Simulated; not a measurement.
The multiplicity was assumed; other spin states weren't computed.

B3LYP has the VWN-RPA correlation part, as in Gaussian. 

H17N5NiO (charge +2) (charge 2, multiplicity 3)

All values below come from B3LYP-D3(BJ)/def2-TZVP // PBE-D3(BJ)/def2-SVP.

The highest occupied spin orbital is -14.76 eV, the charge on the central atom (Mulliken) is 0.69 e and the total energy comes out as -1867.4124 Ha. The cost is very roughly 2.6 core-minutes.

Bond lengths (Å): Ni1–N2 2.140, Ni1–N6 2.137, Ni1–N10 2.160, Ni1–N14 2.160, Ni1–N18 2.129, Ni1–O22 2.255, N2–H3 1.033, N2–H4 1.033, N2–H5 1.033, N6–H7 1.033, N6–H8 1.033, N6–H9 1.033, N10–H11 1.033, N10–H12 1.033, N10–H13 1.033, N14–H15 1.033, N14–H16 1.033, N14–H17 1.033, N18–H19 1.033, N18–H20 1.033, N18–H21 1.033, O22–H23 0.978, O22–H24 0.978. Angles (°): N2–Ni1–N6 172.4, N2–Ni1–N10 89.0, N2–Ni1–N14 88.9, N2–Ni1–N18 94.7, N2–Ni1–O22 85.7, N6–Ni1–N10 90.5, N6–Ni1–N14 90.7, N6–Ni1–N18 92.9, N6–Ni1–O22 86.7, N10–Ni1–N14 173.2, N10–Ni1–N18 93.4, N10–Ni1–O22 86.7, N14–Ni1–N18 93.2, N14–Ni1–O22 86.7, N18–Ni1–O22 179.5, Ni1–N2–H3 117.0, Ni1–N2–H4 117.0, Ni1–N2–H5 107.5, H3–N2–H4 104.2, H3–N2–H5 105.0, H4–N2–H5 104.9, Ni1–N6–H7 116.7, Ni1–N6–H8 116.6, Ni1–N6–H9 108.6, H7–N6–H8 104.0, H7–N6–H9 104.9, H8–N6–H9 104.9, Ni1–N10–H11 114.3, Ni1–N10–H12 113.8, Ni1–N10–H13 115.4, H11–N10–H12 103.9, H11–N10–H13 104.1, H12–N10–H13 104.1, Ni1–N14–H15 113.6, Ni1–N14–H16 114.3, Ni1–N14–H17 115.5, H15–N14–H16 103.9, H15–N14–H17 104.2, H16–N14–H17 104.1, Ni1–N18–H19 114.5, Ni1–N18–H20 114.2, Ni1–N18–H21 114.1, H19–N18–H20 104.4, H19–N18–H21 104.5, H20–N18–H21 103.9, Ni1–O22–H23 127.9, Ni1–O22–H24 127.9, H23–O22–H24 103.9.
Charge +2, spin multiplicity 3.
